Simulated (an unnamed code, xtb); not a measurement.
One start relaxed at several levels (xtb for GFN2-xTB, else the unnamed code in def2-TZVP; the unnamed code runs unrestricted): Al(Me)(OH), ligands placed rigidly round Al1: linear, second arrangement.

```xyz
7

Al     0.2327     0.4765     0.5022
C     -0.3991    -0.8627    -0.9074
H     -1.0217    -1.6418    -0.4610
H      0.4288    -1.3601    -1.4190
H     -0.9977    -0.3594    -1.6711
O      0.7445     1.5614     1.6442
H      1.0125     2.1861     2.3120
```
Charge 0, spin multiplicity 2.

Bonds are judged by distance (1.2 times the sum of covalent radii, 1.32 for bridging hydrogen, 1.5 where pieces are held stiffly; atoms across a flat four-ring of two O, N, S or halogen bridges, and doubly bridged s-block atoms, are not joined).

The multiplicity alone is fixed; the levels may sit in different spatial states.

| level | first stationary point | lowering from it (kcal/mol) | final structure | point group | Al–C bonds (Å) | Al–O bonds (Å) | C–H bonds (Å) | lowest mode (cm⁻¹) | rough cost (core-s, shared machine) |
|---|---|---|---|---|---|---|---|---|---|
| GFN2-xTB | minimum | 0.0 | same bonds, bent, 130° | Cs | 2.043 | 1.653 | 1.093 | 74 | - |
| PBE | very flat minimum (lowest mode 8i cm⁻¹; its symmetry is not resolved) | 0.0 | same bonds, bent, 115° | C1 | 1.981 | 1.728 | 1.098 to 1.102 | 8i | 200 |
| r2SCAN0 | minimum | 0.0 | same bonds, bent, 115° | Cs | 1.958 | 1.697 | 1.086 to 1.091 | 34 | 500 |

GFN2-xTB: This xTB method has no spin polarisation; the multiplicity only sets the occupations.
PBE, r2SCAN0: At the end point <S²> = 0.75.
